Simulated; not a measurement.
Values are calculated unless marked as measured or tabulated.
Neutral samarium, configuration [Xe] 4f6 6s2 (the NIST ground configuration).

Code: a radial shooting solver on a logarithmic mesh with Libxc functionals. Model: Dirac Kohn-Sham, LDA (Slater exchange, Perdew-Wang correlation), spin-unpolarised, spherical densities, finite nucleus; open shells are shared between the two j in proportion to 2j + 1; Fermi nuclear charge, rms radius 5.0819 fm.

Energy parts (hartree):
part                       energy
total                 -10426.5948
kinetic                11301.1232
electron-nucleus      -25553.6889
Hartree                 4055.0342
exchange-correlation    -229.0632

Orbitals (lengths in bohr, moments of r in powers of bohr; <r^-3> diverges for s and p1/2; r(max) is where P^2 peaks):
| orbital | occ. | eigenvalue (hartree) | r(max) | <r^-3> | <r^4> | <1/r> |
|---|---|---|---|---|---|---|
| 1s1/2 | 2 | -1711.819 | 0.01450 | - | 1.321e-06 | 68.75 |
| 2s1/2 | 2 | -279.6460 | 0.08238 | - | 0.0002119 | 16.34 |
| 2p1/2 | 2 | -265.1967 | 0.06237 | - | 0.0001316 | 16.33 |
| 2p3/2 | 4 | -243.0697 | 0.06801 | 8881 | 0.0001697 | 14.55 |
| 3s1/2 | 2 | -61.24971 | 0.2341 | - | 0.008368 | 5.936 |
| 3p1/2 | 2 | -55.01241 | 0.2210 | - | 0.007653 | 5.855 |
| 3p3/2 | 4 | -50.53415 | 0.2331 | 1853 | 0.009263 | 5.408 |
| 3d3/2 | 4 | -39.66756 | 0.1856 | 309.3 | 0.006811 | 5.285 |
| 3d5/2 | 6 | -38.69386 | 0.1890 | 277.2 | 0.007227 | 5.172 |
| 4s1/2 | 2 | -12.15207 | 0.5398 | - | 0.2097 | 2.479 |
| 4p1/2 | 2 | -9.76048 | 0.5454 | - | 0.2412 | 2.374 |
| 4p3/2 | 4 | -8.77133 | 0.5713 | 409.8 | 0.2921 | 2.221 |
| 4d3/2 | 4 | -4.82685 | 0.5827 | 57.48 | 0.4321 | 2.001 |
| 4d5/2 | 6 | -4.65018 | 0.5912 | 50.82 | 0.4600 | 1.963 |
| 4f5/2 | 2.57143 | -0.10925 | 0.6101 | 6.293 | 8.206 | 1.367 |
| 4f7/2 | 3.42857 | -0.08931 | 0.6155 | 6.046 | 9.836 | 1.346 |
| 5s1/2 | 2 | -1.59199 | 1.259 | - | 7.492 | 0.9461 |
| 5p1/2 | 2 | -0.94937 | 1.379 | - | 13.23 | 0.8277 |
| 5p3/2 | 4 | -0.81798 | 1.457 | 53.50 | 17.05 | 0.7719 |
| 6s1/2 | 2 | -0.13675 | 3.607 | - | 675.4 | 0.2951 |

The highest occupied level is 4f7/2 at -2.430 eV. Summed over all electrons, <r^2> = 83.40 bohr^2, which gives a Langevin (diamagnetic) susceptibility term of -66.1 x 10^-6 cm^3/mol.

The run behind this needed 0.11 s of wall time on one thread (processor not recorded).
